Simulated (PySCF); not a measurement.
Isomers of C5H5F. All species are isolated molecules in the gas phase. One relaxed conformer stands for each flexible species; it need not be the lowest. Strings in code marks are SMILES.

The four lowest singlet excitations (Tamm–Dancoff). Method: PySCF with TPSSh-D3(BJ)/def2-TZVP // B3LYP-D3(BJ)/def2-TZVP. Excitations are Tamm–Dancoff values on a coarser integration grid. The basis has no diffuse functions, so Rydberg states are missing or too high.

```tsv
state	energy (eV)	wavelength (nm)	oscillator strength
S1	3.03	409	0.003
S2	5.28	235	0.000
S3	5.88	211	0.012
S4	6.06	205	0.038
```

Q: Which member gives these states?
A. `FCC1=CC=C1` (F–C–C–C torsion 124°)
B. `C=C=C=CCF`
C. `C#C/C=C(\C)F`
D. `C#C/C=C\CF`

A: A, `FCC1=CC=C1` (F–C–C–C torsion 124°)
